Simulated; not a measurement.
`F[CH]([AlH2])[SiH3]` + `N=C(O)F` → `N=C(F)O[SiH3]` + `F[CH2][AlH2]` at 400 K and 1 bar (ligand exchange at the Si–C bond).

Calculated with an electronic-structure code (gas phase, PBE0-D4/def2-TZVP geometries, no zero-point term in ΔE). CBS: MP2 limit from def2 TZ/QZ plus the TZ coupled-cluster correction, frozen cores. Each species was taken in one conformer, which may not be the lowest.

```json
{"species": "`F[CH]([AlH2])[SiH3]`", "CCSD(T)/CBS energy (Eh)": "-672.50092", "H − E (kJ/mol)": "182.4", "S (J/(mol·K))": "383.8"}
{"species": "`N=C(O)F`", "CCSD(T)/CBS energy (Eh)": "-268.91127", "H − E (kJ/mol)": "121.3", "S (J/(mol·K))": "287.9"}
{"species": "`N=C(F)O[SiH3]`", "CCSD(T)/CBS energy (Eh)": "-559.21604", "H − E (kJ/mol)": "170.4", "S (J/(mol·K))": "361.5"}
{"species": "`F[CH2][AlH2]`", "CCSD(T)/CBS energy (Eh)": "-382.22364", "H − E (kJ/mol)": "133.0", "S (J/(mol·K))": "315.9"}
```

H − E and S are ideal-gas, rigid-rotor, harmonic terms from PBE0-D4/def2-TZVP, for one conformer and one mirror image of each species. 1 Eh = 2625.50 kJ/mol, R = 8.31446 J/(mol·K).

Problem. By hand: ΔE, ΔH, ΔS and ΔG.

Solution. ΔE = (-559.21604) + (-382.22364) − (-672.50092) − (-268.91127) = -0.02749 Eh = -72.2 kJ/mol. Δ(H − E) = 170.4 + 133.0 − 182.4 − 121.3 = -0.3, so ΔH = -72.5 kJ/mol. ΔS = 361.5 + 315.9 − 383.8 − 287.9 = 5.7 J/(mol·K). ΔG = -72.5 − 400 × (5.7)/1000 = -74.8 kJ/mol.

Problem. By hand: the equilibrium constant, and the temperature at which ΔG would vanish if ΔH and ΔS stayed fixed.

Solution. log₁₀ K = −ΔG/(RT ln 10) = 9.8. ΔH and −TΔS have one sign here, so there is no such temperature. One of them is within its doubt of zero, so this could turn.

The number of gas molecules stays the same, so ΔS is small and ΔH decides. A doubt of 5 kJ/mol in ΔE shifts log₁₀ K by 0.7 here. Other conformers and mirror images would add mixing entropy, several J/(mol·K) or more a flexible species. Modes under 60 cm⁻¹, often nearly free rotors, make the harmonic entropy too high. These are equilibria of isolated gas molecules and say nothing of rates. Largest T1 diagnostic: 0.013 (customary marks: 0.02 for closed shells, 0.045 for open ones).

Wall-clock times of runs on species here (6 to 10 atoms): PBE0-D4/def2-TZVP relaxation (4 runs), 11 to 96 s each; PBE0-D4/def2-TZVP vibrational analysis (4 runs), 36 s to 3.4 min each. They ran on 2 threads of various Arm Neoverse and Intel Xeon processors. The hosts were shared, and the program was a development build.
